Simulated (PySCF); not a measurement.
Magnetic shielding above rings: a mixed set.

NICS is the negative of the GIAO shielding at a point without a nucleus: at the ring centre (0) and 1 Å above and below it (1); zz is the component along the ring normal. Level: GIAO PBE0/pcSseg-1 (PySCF, non-relativistic, gas phase) on the GFN2-xTB geometries, one conformer each. Atom numbers follow the mapped SMILES.

Question: Order these rings by mean NICS(1)zz, lowest (most negative) first (ppm).
A. ring C4–C5–P6 in `[CH3:1][CH:2]([CH3:3])[C@@H:4]1[CH2:5][P@@H:6]1=[O:7]`
B. ring C4–C5–C6–C7–C8 in `[O:1]=[C:2]([Cl:3])[C:4]1=[CH:5][CH2:6][CH2:7][CH2:8]1`
C. ring C2–C6–C7 in `[CH3:1][C:2]1([C:3](=[O:4])[F:5])[CH2:6][CH2:7]1`
D. ring N4–C5–C6–C7–N8 in `[CH3:1][CH2:2][CH2:3][n:4]1[cH:5][cH:6][cH:7][n:8]1`
E. ring C5–N6–C7–O8–N9 in `[F:1][CH2:2][CH2:3][CH2:4][c:5]1[n:6][cH:7][o:8][n:9]1`
F. ring Si4–C5–C6–O7 in `[NH2:1][C:2](=[O:3])[Si@H:4]1[CH2:5][CH2:6][O:7]1`

Answer: D (-31.8), E (-29.1), C (-25.1), A (-11.3), B (-1.6), F (2.8).

```csv
SMILES,ring,NICS(0),NICS(1),NICS(1)zz,HOMA,rms pucker (Å),ring atoms with four or more neighbours
CCCn1cccn1,5-membered ring with 2 N; formal bonds all aromatic,-13.6,-12.1,-31.8,0.97,0.00,0
FCCCc1ncon1,5-membered ring with 2 N and O; formal bonds all aromatic,-11.5,-11.0,-29.1,0.66,0.00,0
CC1(C(=O)F)CC1,3-membered carbocycle; formal bonds all single,-44.4,-8.5,-25.1,–,0.00,3
CC(C)[C@@H]1C[P@@H]1=O,3-membered ring with P; formal bonds all single,-22.4,-6.6,-11.3,–,0.00,3
O=C(Cl)C1=CCCC1,"5-membered carbocycle; formal bonds 1 double, 4 single",-2.2,-3.0,-1.6,–,0.10,3
NC(=O)[Si@H]1CCO1,4-membered ring with O and Si; formal bonds all single,-1.3,0.1,2.8,–,0.05,3
```

NICS(0) gives another order. The isotropic NICS(1) gives the same order. HOMA uses Krygowski's 1993 parameters; it is left out where a ring has a four-coordinate atom, a triple bond, no multiple bond or a kind of bond without parameters. NICS(1) and NICS(1)zz are means over the two faces.

Timing: 6 timed runs behind this (PBE0/pcSseg-1 NMR shielding; inputs of 14 to 18 atoms) needed 16 to 65 s of wall time each (median 26 s), on one thread of various Arm Neoverse and Intel Xeon processors (where recorded). Some hosts were shared with other jobs.
